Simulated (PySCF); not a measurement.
Compound: bromine oxoborane, BBrO.
Bonds: O1–B2 (double), B2–Br3.

Level: wB97X-D/pcSseg-2 in PySCF, non-relativistic, on one gas-phase PBE0-D3(BJ)/def2-TZVP geometry that isn't relaxed in the solvent. The solvent is an IEF-PCM continuum (van der Waals radii × 1.2). The model holds no explicit solvent molecules, cavitation or dispersion. Spin–orbit coupling is left out although an atom past zinc is present.

Gas phase at wB97X-D/pcSseg-2: HOMO -11.48 eV, LUMO 1.40 eV, dipole 2.99 D.

Problem. What does the continuum do to the energy, the frontier levels and the dipole at wB97X-D/pcSseg-2 in chloroform?

Solution. 
| solvent | ε | E(solvent) − E(gas) (kcal/mol) | polarisation term (kcal/mol) | distortion of the solute (kcal/mol) | HOMO (eV) | LUMO (eV) | dipole (D) |
| --- | --- | --- | --- | --- | --- | --- | --- |
| chloroform | 4.711 | -2.85 | -3.28 | 0.43 | -11.36 | 1.55 | 3.59 |

Polarisation term: ½ Σ q·V over the induced surface charges. Distortion: the rise of the solute's own energy as its density leaves the gas-phase optimum.

Problem. Which radius a makes the point-dipole formula ΔE = −[(ε − 1)/(2ε + 1)]·μ²/a³ give the value in chloroform, with the gas-phase dipole?

Solution. μ = 1.178 au and |ΔE| = 0.00454 Eh give a = 2.53 Å; the farthest nucleus lies 1.62 Å from the centroid of the nuclei. The formula assumes a rigid point dipole at the centre of a sphere.

Time: 3.5 s wall; peak memory 0.63 GiB. Hardware: an AMD EPYC 9R45 with one thread, no GPU, shared host with 96 logical CPUs at a one-minute load of 22. This is the whole shielding run at wB97X-D/pcSseg-2 in chloroform, SCF included.

wB97X-D is run here without its empirical dispersion term; that term would change no orbital, density or response property at a fixed geometry.
